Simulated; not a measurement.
Ir II, configuration [Xe] 4f14 5d7 7s1 (not the ground configuration).

Calculated with a radial shooting solver on a logarithmic mesh with Libxc functionals: Dirac Kohn-Sham, PBE, spin-unpolarised, spherical densities, finite nucleus; open shells fill j = l - 1/2 first; Fermi nuclear charge, rms radius 5.4032 fm.

Energy parts (eV):
total: -485827.94
kinetic: 553313.63
electron-nucleus: -1218117.05
Hartree: 188458.87
exchange-correlation: -9483.39

Orbitals (lengths in bohr, moments of r in powers of bohr):
orbital  occ.  eigenvalue (eV)      <r^2>       <r^4>  small-component weight
1s1/2       2        -75995.54  0.0004197   4.815e-07                8.50e-02
2s1/2       2        -13295.18   0.006361  0.00007087                1.94e-02
2p1/2       2        -12739.76   0.004517  0.00004233                1.95e-02
2p3/2       4        -11112.27   0.005710  0.00006393                1.74e-02
3s1/2       2        -3118.921    0.04139    0.002592                6.44e-03
3p1/2       2        -2869.266    0.03783    0.002271                6.39e-03
3p3/2       4        -2512.921    0.04431    0.003079                5.79e-03
3d3/2       4        -2094.785    0.03413    0.002061                5.68e-03
3d5/2       6        -2017.775    0.03590    0.002260                5.52e-03
4s1/2       2        -675.0850     0.2024     0.05937                2.16e-03
4p1/2       2        -569.5909     0.2074     0.06396                2.06e-03
4p3/2       4        -485.3157     0.2411     0.08634                1.84e-03
4d3/2       4        -312.0942     0.2578      0.1063                1.64e-03
4d5/2       6        -296.4488     0.2701      0.1166                1.58e-03
4f5/2       6         -76.1938     0.3462      0.2576                1.19e-03
4f7/2       8         -73.0750     0.3566      0.2743                1.17e-03
5s1/2       2        -110.2004      1.078       1.696                5.18e-04
5p1/2       2         -77.1104      1.284       2.498                4.37e-04
5p3/2       4         -63.5707      1.535       3.589                3.71e-04
5d3/2       4         -20.1991      3.014       16.36                1.98e-04
5d5/2       3         -18.8970      3.238       18.98                1.84e-04
7s1/2       1          -5.3578      43.23        2575                1.57e-05

The highest occupied level is 7s1/2 at -5.358 eV. The density falls to 0.001 e/bohr^3 at r = 3.72 bohr. Summed over all electrons, <r^2> = 85.97 bohr^2, which gives a Langevin (diamagnetic) susceptibility term of -68.1 x 10^-6 cm^3/mol. The electron density at the nucleus is 1.821e+06 e/bohr^3.

Cost: the run behind this took 0.16 s of wall time on one thread (processor not recorded).
